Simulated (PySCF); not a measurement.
HBFO (SMILES [OH+]=BF), charge +1, singlet, geometry from GFN2-xTB. Base run: DF-PBE0/d-aug-cc-pVDZ (PySCF).

Here is a job for PySCF.
```python
from pyscf import gto, scf, dft
import numpy

mol = gto.M(
    atom='''
O    -0.000000   -0.000000   -1.175603
B     0.000000    0.000000    0.029982
F     0.000000    0.000000    1.266720
H    -0.000000   -0.000000   -2.145563
''',
    basis='d-aug-cc-pvdz',
    charge=1,
    spin=0,
    verbose=4,
)
print('smallest overlap eigenvalue', numpy.linalg.eigvalsh(mol.intor('int1e_ovlp'))[0])

mf = dft.RKS(mol)
mf.xc = 'pbe0'
mf = mf.density_fit(auxbasis='def2-universal-jkfit')
mf.kernel()
mf.analyze()
```

Variants of this job, named by their change (the `remove_linear_dep_` rows call `scf.addons.remove_linear_dep_` with both `threshold` and the trigger `lindep` set to the value shown):

```tsv
change	ΔE vs base (mEh)	basis functions	orbitals kept	SCF cycles	outcome
base	0.000	109	109	8	converged
remove_linear_dep_ threshold = 1e-3	-	109	-	50	not converged
remove_linear_dep_ threshold = 1e-8	0.000	109	109	8	converged
remove_linear_dep_ threshold = 1e-5	-	109	-	50	not converged
remove_linear_dep_ threshold = 1e-2	-	109	-	50	not converged
cart = on	-4.142	118	118	8	converged
remove_linear_dep_ threshold = 1e-6	0.000	109	109	8	converged
remove_linear_dep_ threshold = 1e-4	-	109	-	50	not converged
```
